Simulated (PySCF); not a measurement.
Isomers of C4H9NOSi2, mass 143.022 u with the commonest isotopes. Computed with B3LYP/def2-SVPD in PySCF (dipole) on a GFN2-xTB geometry, gas phase. One conformer each, none proved a minimum here; rigid rotors.

Question: Order these by rotational constant C, smallest first.
A. `[N:1]#[C:2][C@H:3]1[CH2:4][CH2:5][SiH2:6][O:7][SiH2:8]1` with C2–C3–C4–C5 57°, C3–C4–C5–Si6 67°, C4–C5–Si6–O7 -34°, C5–Si6–O7–Si8 6°
B. `[CH:1]#[C:2][Si@:3]([NH2:4])([CH:5]=[CH2:6])[SiH2:7][OH:8]` with C2–Si3–N4–H 71° and -66°, C2–Si3–C5–C6 -98°, C2–Si3–Si7–O8 54°, Si3–Si7–O8–H -176°
C. `[CH2:1]=[CH:2][CH2:3][O:4][Si@@H:5]([SiH3:6])[C:7]#[N:8]` with C1–C2–C3–O4 -132°, C2–C3–O4–Si5 176°, C3–O4–Si5–Si6 -174°
D. `[CH2:1]=[CH:2][SiH2:3][C@@H:4]([C:5]#[N:6])[O:7][SiH3:8]` with C1–C2–Si3–C4 -14°, C2–Si3–C4–C5 60°, Si3–C4–O7–Si8 172°
E. `[N:1]#[C:2][Si@H:3]1[CH2:4][CH2:5][SiH2:6][O:7][CH2:8]1` with C2–Si3–C4–C5 168°, Si3–C4–C5–Si6 -56°, C4–C5–Si6–O7 49°, C5–Si6–O7–C8 -47°
F. `[N:1]#[C:2][C@H:3]1[CH2:4][O:5][SiH2:6][CH2:7][SiH2:8]1` with C2–C3–C4–O5 -176°, C3–C4–O5–Si6 -63°, C4–O5–Si6–C7 47°, O5–Si6–C7–Si8 -36°

Answer: C (594.5 MHz), D (650.9 MHz), E (753.1 MHz), F (787.6 MHz), B (973.0 MHz), A (1017 MHz).

Question: Order these by rotational constant B, smallest first.
A. `[N:1]#[C:2][C@H:3]1[CH2:4][O:5][SiH2:6][CH2:7][SiH2:8]1` with C2–C3–C4–O5 -176°, C3–C4–O5–Si6 -63°, C4–O5–Si6–C7 47°, O5–Si6–C7–Si8 -36°
B. `[N:1]#[C:2][C@H:3]1[CH2:4][CH2:5][SiH2:6][O:7][SiH2:8]1` with C2–C3–C4–C5 57°, C3–C4–C5–Si6 67°, C4–C5–Si6–O7 -34°, C5–Si6–O7–Si8 6°
C. `[N:1]#[C:2][Si@H:3]1[CH2:4][CH2:5][SiH2:6][O:7][CH2:8]1` with C2–Si3–C4–C5 168°, Si3–C4–C5–Si6 -56°, C4–C5–Si6–O7 49°, C5–Si6–O7–C8 -47°
D. `[CH2:1]=[CH:2][SiH2:3][C@@H:4]([C:5]#[N:6])[O:7][SiH3:8]` with C1–C2–Si3–C4 -14°, C2–Si3–C4–C5 60°, Si3–C4–O7–Si8 172°
E. `[CH:1]#[C:2][Si@:3]([NH2:4])([CH:5]=[CH2:6])[SiH2:7][OH:8]` with C2–Si3–N4–H 71° and -66°, C2–Si3–C5–C6 -98°, C2–Si3–Si7–O8 54°, Si3–Si7–O8–H -176°
F. `[N:1]#[C:2][CH2:3][SiH2:4][CH2:5][SiH2:6][CH:7]=[O:8]` with C2–C3–Si4–C5 54°, C3–Si4–C5–Si6 -162°, Si4–C5–Si6–C7 -24°, C5–Si6–C7–O8 13°

Answer: F (779.7 MHz), D (801.4 MHz), C (899.1 MHz), A (1036 MHz), E (1095 MHz), B (1287 MHz).

Question: Order these by rotational constant A, largest first.
A. `[N:1]#[C:2][CH2:3][SiH2:4][CH2:5][SiH2:6][CH:7]=[O:8]` with C2–C3–Si4–C5 54°, C3–Si4–C5–Si6 -162°, Si4–C5–Si6–C7 -24°, C5–Si6–C7–O8 13°
B. `[CH2:1]=[CH:2][SiH2:3][C@@H:4]([C:5]#[N:6])[O:7][SiH3:8]` with C1–C2–Si3–C4 -14°, C2–Si3–C4–C5 60°, Si3–C4–O7–Si8 172°
C. `[N:1]#[C:2][Si@H:3]1[CH2:4][CH2:5][SiH2:6][O:7][CH2:8]1` with C2–Si3–C4–C5 168°, Si3–C4–C5–Si6 -56°, C4–C5–Si6–O7 49°, C5–Si6–O7–C8 -47°
D. `[CH:1]#[C:2][Si@:3]([NH2:4])([CH:5]=[CH2:6])[SiH2:7][OH:8]` with C2–Si3–N4–H 71° and -66°, C2–Si3–C5–C6 -98°, C2–Si3–Si7–O8 54°, Si3–Si7–O8–H -176°
E. `[CH2:1]=[CH:2][CH2:3][Si@H:4]([C:5]#[N:6])[O:7][SiH3:8]` with C1–C2–C3–Si4 108°, C2–C3–Si4–C5 173°, C3–Si4–O7–Si8 59°
F. `[N:1]#[C:2][C@H:3]1[CH2:4][O:5][SiH2:6][CH2:7][SiH2:8]1` with C2–C3–C4–O5 -176°, C3–C4–O5–Si6 -63°, C4–O5–Si6–C7 47°, O5–Si6–C7–Si8 -36°
G. `[CH2:1]=[CH:2][CH2:3][O:4][Si@@H:5]([SiH3:6])[C:7]#[N:8]` with C1–C2–C3–O4 -132°, C2–C3–O4–Si5 176°, C3–O4–Si5–Si6 -174°
H. `[N:1]#[C:2][C@H:3]1[CH2:4][CH2:5][SiH2:6][O:7][SiH2:8]1` with C2–C3–C4–C5 57°, C3–C4–C5–Si6 67°, C4–C5–Si6–O7 -34°, C5–Si6–O7–Si8 6°

Answer: C (2922 MHz), F (2667 MHz), A (2591 MHz), B (2536 MHz), H (2008 MHz), G (1750 MHz), E (1404 MHz), D (1371 MHz).

```tsv
SMILES	point group	Ia (u·Å²)	Ib (u·Å²)	Ic (u·Å²)	κ	μa (D)	μb (D)	μc (D)
C=C[SiH2][C@@H](C#N)O[SiH3]	C1	199.28	630.63	776.43	-0.84	0.48	2.51	1.70
C#C[Si@](N)(C=C)[SiH2]O	C1	368.73	461.51	519.42	-0.39	0.34	0.51	0.39
N#C[C@H]1CC[SiH2]O[SiH2]1	C1	251.74	392.64	496.79	-0.46	1.99	0.04	3.22
N#CC[SiH2]C[SiH2]C=O	C1	195.03	648.19	781.62	-0.86	3.87	0.83	2.03
N#C[Si@H]1CC[SiH2]OC1	C1	172.96	562.10	671.06	-0.87	3.00	1.34	0.85
N#C[C@H]1CO[SiH2]C[SiH2]1	C1	189.48	487.84	641.69	-0.74	3.94	1.35	0.63
C=CC[Si@H](C#N)O[SiH3]	C1	360.07	489.42	786.43	0.02	2.47	2.62	0.21
C=CCO[Si@@H]([SiH3])C#N	C1	288.86	651.10	850.10	-0.69	1.29	2.90	1.43
```

Cost: 8 timed runs behind this (TDDFT B3LYP/def2-SVPD; inputs of 17 atoms) needed 56 s to 2.8 min of wall time each (median 99 s), on one thread of various Arm Neoverse and Intel Xeon processors. The hosts were shared with other jobs.
